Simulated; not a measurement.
Results of a calculation; reference values are marked as such.
Rf V, configuration [Rn] 5f13 7p1 (not the ground configuration).

Code: a radial shooting solver on a logarithmic mesh with Libxc functionals. Model: scalar-relativistic Kohn-Sham, LDA (Slater exchange, Perdew-Wang correlation), spin-polarised, spherical densities, finite nucleus; open shells are filled with parallel spins first (spin-orbit coupling, left out, can overturn this in heavy ions); Fermi nuclear charge, rms radius 5.95 fm (estimated from 0.836 A^(1/3) + 0.57 fm).

Energy parts (eV):
| part | energy |
|---|---|
| total | -1045968.34 |
| kinetic | 1307685.61 |
| electron-nucleus | -2714810.67 |
| Hartree | 376742.73 |
| exchange-correlation | -15586.01 |

Orbitals (lengths in bohr, moments of r in powers of bohr; r(max) is where P^2 peaks):
orbital  occ.  eigenvalue (eV)   <1/r>    r(max)
1s up       1        -157582.8   156.1  0.006359
1s down     1        -157582.8   156.1  0.006359
2s up       1        -31008.51   36.89   0.03950
2s down     1        -31008.49   36.89   0.03950
2p up       3        -24457.81   28.35   0.03522
2p down     3        -24457.78   28.35   0.03522
3s up       1        -8163.206   13.39    0.1130
3s down     1        -8163.018   13.39    0.1130
3p up       3        -6393.049   11.04    0.1191
3p down     3        -6392.848   11.04    0.1191
3d up       5        -5140.517   10.07   0.09803
3d down     5        -5140.350   10.07   0.09803
4s up       1        -2260.515   5.873    0.2504
4s down     1        -2260.371   5.873    0.2504
4p up       3        -1685.410   4.961    0.2741
4p down     3        -1685.274   4.961    0.2741
4d up       5        -1208.369   4.465    0.2765
4d down     5        -1208.220   4.465    0.2765
4f up       7        -738.2888   4.123    0.2348
4f down     7        -738.0889   4.123    0.2348
5s up       1        -574.5626   2.750    0.5048
5s down     1        -574.0237   2.751    0.5047
5p up       3        -386.9224   2.308    0.5692
5p down     3        -386.2786   2.309    0.5691
5d up       5        -219.7090   1.950    0.6312
5d down     5        -219.0071   1.950    0.6310
6s up       1        -125.2796   1.193     1.039
6s down     1        -124.6934   1.192     1.039
6p up       3         -79.2109  0.9322     1.257
6p down     3         -78.7340  0.9316     1.258
5f up       7         -66.6253   1.444    0.7372
5f down     6         -65.9408   1.443    0.7371
7p up       1         -29.6035  0.4091     2.930
7p down     0         -28.4355  0.4086     2.921

The highest occupied level is 7p up at -29.603 eV. Summed over all electrons, <r^2> = 50.86 bohr^2, which gives a Langevin (diamagnetic) susceptibility term of -40.3 x 10^-6 cm^3/mol. Spin moment in Bohr magnetons: 2.

Time and hardware: the calculation behind this took 0.46 s on one thread (processor not recorded).
